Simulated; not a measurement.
Ba I, configuration [Xe] 6s1.5 6p0.5 (fractional occupations, a model configuration).

Calculated with a radial shooting solver on a logarithmic mesh with Libxc functionals: scalar-relativistic Kohn-Sham, LDA (Slater exchange, VWN5 correlation), spin-polarised, spherical densities, point nucleus; open shells are filled with parallel spins first (spin-orbit coupling, left out, can overturn this in heavy ions).

Energy parts (eV):
| part | energy |
|---|---|
| total | -221209.48 |
| kinetic | 233472.91 |
| electron-nucleus | -535399.22 |
| Hartree | 85919.13 |
| exchange-correlation | -5202.29 |

Orbitals (lengths in bohr, moments of r in powers of bohr; r(max) is where P^2 peaks; r(90%) holds 90 % of the orbital's charge):
orbital  occ.  eigenvalue (eV)    <1/r>      <r>   r(max)  r(90%)
1s up       1        -37221.43    60.65  0.02560  0.01644  0.0461
1s down     1        -37221.42    60.65  0.02560  0.01644  0.0461
2s up       1        -5884.752    13.95   0.1098  0.09296   0.170
2s down     1        -5884.748    13.95   0.1098  0.09296   0.170
2p up       3        -5279.728    13.27  0.09622  0.07464   0.157
2p down     3        -5279.724    13.27  0.09622  0.07464   0.157
3s up       1        -1242.156    5.036   0.2924   0.2666   0.429
3s down     1        -1242.150    5.036   0.2924   0.2666   0.429
3p up       3        -1048.174    4.780   0.2903   0.2608   0.435
3p down     3        -1048.169    4.780   0.2903   0.2608   0.435
3d up       5        -765.6676    4.533   0.2667   0.2150   0.418
3d down     5        -765.6626    4.533   0.2667   0.2150   0.418
4s up       1        -243.8362    2.086   0.6742   0.6249   0.970
4s down     1        -243.8259    2.086   0.6742   0.6249   0.970
4p up       3        -181.1977    1.921   0.7160   0.6536    1.04
4p down     3        -181.1863    1.921   0.7160   0.6536    1.04
4d up       5         -90.2338    1.655   0.8010   0.6953    1.21
4d down     5         -90.2191    1.655   0.8010   0.6953    1.21
5s up       1         -34.3849   0.8085    1.635    1.466    2.36
5s down     1         -34.3452   0.8088    1.634    1.466    2.35
5p up       3         -19.3801   0.6806    1.921    1.668    2.82
5p down     3         -19.3186   0.6820    1.916    1.667    2.81
5d up       0          -2.6573   0.3814    3.466    2.505    5.60
5d down     0          -2.3988   0.3894    3.403    2.467    5.50
6s up       1          -3.8202   0.2697    4.661    4.029    6.82
6s down   0.5          -3.4269   0.2694    4.688    4.003    6.91
6p up     0.5          -1.6781   0.2011    6.184    5.293    9.11
6p down     0          -1.3404   0.1934    6.451    5.407    9.63
7s up       0          -0.3012   0.1050    12.29    10.65    18.2
7s down     0          -0.2278  0.09784    13.17    11.21    19.7

The highest occupied level is 6p up at -1.678 eV. The configuration is held as typed, so some empty levels lie below it. Spin moment in Bohr magnetons: 1. The density falls to 0.001 e/bohr^3 at r = 5.50 bohr. Summed over all electrons, <r^2> = 103.5 bohr^2, which gives a Langevin (diamagnetic) susceptibility term of -82 x 10^-6 cm^3/mol.

Cost: the calculation behind this took 0.38 s of wall time on one thread (processor not recorded).
